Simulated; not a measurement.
Gd+, configuration [Xe] 4f7 5d1 6s1. Method: scalar-relativistic Kohn-Sham, PBEsol, spin-unpolarised, spherical densities, finite nucleus; Fermi nuclear charge, rms radius 5.1569 fm; computed with a radial shooting solver on a logarithmic mesh with Libxc functionals.

Radial electron density D(r) = 4 pi r^2 rho(r):

r (bohr)  D(r) (e/bohr)
0.004217          34.73
0.00491           41.57
0.005715          49.05
0.006654          56.92
0.007746          64.80
0.009018          72.19
0.0105            78.45
0.01222           82.97
0.01423           85.23
0.01656           85.02
0.01928           82.68
0.02245           79.20
0.02613           76.19
0.03067           75.66
0.0357            79.30
0.04156           87.31
0.04838           98.09
0.05633           108.2
0.06557           113.4
0.07634           111.0
0.08887           101.8
0.1035            91.02
0.1204            85.17
0.1402            87.89
0.1632            95.90
0.19              100.2
0.2212            92.83
0.2575            74.16
0.2998            53.76
0.3518            42.35
0.4096            43.52
0.4768            48.76
0.5551            48.82
0.6462            41.07
0.7523            29.78
0.8758            20.39
1.02              14.94
1.187             12.12
1.382             9.926
1.609             7.442
1.873             4.926
2.18              2.928
2.538             1.673
2.955             1.009
3.44             0.6596
4.037            0.4184
4.699            0.2395
5.471            0.1132
6.369           0.04267
7.414           0.01232
8.632          0.002595
10.05         0.0003815

D(r) has 4 maxima, at r = 0.0152, 0.0677, 0.189, 0.517 bohr, and minima at 0.0290, 0.123, 0.372 bohr, inside which lie 1.93, 11.11, 29.37 electrons.

Cost: the calculation behind this took 0.15 s of wall time on one thread (processor not recorded).
